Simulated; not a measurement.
Reactions of C₂H₇FSSi (`C[SiH](F)CS`).

Gas-phase electronic energies from the program, PBE0-D4/def2-TZVP geometries. CCSD(T)/CBS is the MP2 limit (def2-TZVPP, def2-QZVPP) plus CCSD(T) − MP2 in def2-TZVPP, frozen cores. This one scheme is used for every species. DFT in def2-TZVPP. B3LYP here is the variant with VWN-RPA as its local correlation; programs differ in this. Triplets are unrestricted, without spin–orbit coupling. One conformer a species, not always the lowest.

| reaction | B3LYP-D4 (kJ/mol) | PBE-D4 (kJ/mol) |
| --- | --- | --- |
| `C[SiH](F)CS` + `N[SiH](Cl)Cl` → `C[SiH](F)N[SiH](Cl)Cl` + CH₃SH | -76 | -67 |
| `C[SiH](F)CS` + H₂ → `C[SiH2]F` + CH₃SH | -14 | -8 |
| `C[SiH](F)CS` + `OCC[SiH2]S` → `C[SiH](F)[SiH2]S` + `OCCCS` | 54 | 45 |
| `C[SiH](F)CS` → `CC(F)S[SiH3]` | 193 | 181 |
| `C[SiH](F)CS` → `CCS` + `F[SiH]` | 248 | 253 |
| `C[SiH](F)CS` → `[CH2]` (triplet) + `C[SiH](F)S` | 354 | 367 |
| `C[SiH](F)CS` + H₂O → `C[SiH](O)CS` + H–F | 46 | 42 |
| `C[SiH](F)CS` + `FC(F)O[SiH3]` → `C[SiH2]OC(F)F` + `F[SiH2]CS` | 7 | 7 |
| `C[SiH](F)CS` → `[CH2]` (triplet) + `F[SiH2]CS` | 482 | 496 |
| `C[SiH](F)CS` → `C[Si]F` + CH₃SH | 193 | 196 |

Problem. Give the CCSD(T)/CBS values in the same order. (Estimate.)

Solution. Computed: -75, -12, 56, 202, 255, 360, 44, 6, 489, 202 kJ/mol.

Largest T1 diagnostic: 0.015, for `F[SiH]`.

Wall-clock times of runs on species here: PBE0-D4/def2-TZVP vibrational analysis (13 runs), 0.15 s to 3.5 min each. They ran on 2 to 4 threads of various AMD EPYC, Arm Neoverse and Intel Xeon processors (where recorded). Some shared hosts; development build.
